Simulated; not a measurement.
Reactions of CH6O2SSi, SMILES `O[SiH2]OCS`.

Gas-phase electronic energies from the program, PBE0-D4/def2-TZVP geometries. CCSD(T)/CBS is the MP2 limit (def2-TZVPP, def2-QZVPP) plus CCSD(T) − MP2 in def2-TZVPP, frozen cores. This one scheme is used for every species. For Ge outer-core shells are correlated without core-valence functions, which leaves a few kJ/mol of doubt a bond. Scalar relativity is left out up to krypton. One conformer a species, not always the lowest.

Q: Order these by ΔE at CCSD(T)/CBS, lowest first. (Estimate.)
A. `O[SiH2]OCS` + `N[SiH](O)F` → `O[SiH2]N[SiH](O)F` + `OCS`
B. `O[SiH2]OCS` + `CO[SiH2]S` → `CO[SiH2]S[SiH2]O` + `OCS`
C. `O[SiH2]OCS` + `[NH2][GeH3]` → `SC[NH][GeH3]` + `O[SiH2]O`
D. `O[SiH2]OCS` + H₂ → `[SiH3]OCS` + H₂O
E. `O[SiH2]OCS` + H–F → `O[SiH2]OCF` + H₂S

A: C (-4.1 kcal/mol), E (+4.5 kcal/mol), B (+8.3 kcal/mol), A (+11.9 kcal/mol), D (+24.3 kcal/mol).

Largest T1 diagnostic: 0.012, for `O[SiH2]OCS`.

Wall-clock times of runs on species here: PBE0-D4/def2-TZVP vibrational analysis (10 runs), 0.15 to 97 s each. They ran on 2 to 4 threads of various AMD EPYC, Arm Neoverse and Intel Xeon processors (where recorded), plus one NVIDIA H100 GPU for one of the runs. Some shared hosts and GPUs; development build.
